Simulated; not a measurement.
Species: S IV. Configuration: [He] 2s2 2p5 3s2 3p1 4p1 (not the ground configuration).

Calculated with a radial shooting solver on a logarithmic mesh with Libxc functionals: non-relativistic Kohn-Sham, TASK exchange with Perdew-Wang LDA correlation, spin-polarised, spherical densities, point nucleus; open shells are filled with parallel spins first; meta-GGA in the generalised Kohn-Sham scheme.

Energy parts (eV):
total: -10557.948
kinetic: 10538.955
electron-nucleus: -24309.116
Hartree: 3831.899
exchange-correlation: -619.686

Orbitals (lengths in bohr, moments of r in powers of bohr):
orbital  occ.  eigenvalue (eV)    <r^2>
1s up       1        -2505.593  0.01279
1s down     1        -2502.132  0.01274
2s up       1        -293.0581   0.2590
2s down     1        -288.3368   0.2601
2p up       3        -240.0524   0.2225
2p down     2        -233.3378   0.2260
3s up       1         -65.3909    2.238
3s down     1         -61.9376    2.360
3p up       1         -51.5360    2.521
4p up       1         -19.4152    15.20

The highest occupied level is 4p up at -19.415 eV. Spin moment in Bohr magnetons: 3.

Empty levels of this run are not shown, since the potential may be unsettled where no density lies.

Cost: the run behind this took 0.09 s of wall time on one thread (processor not recorded).
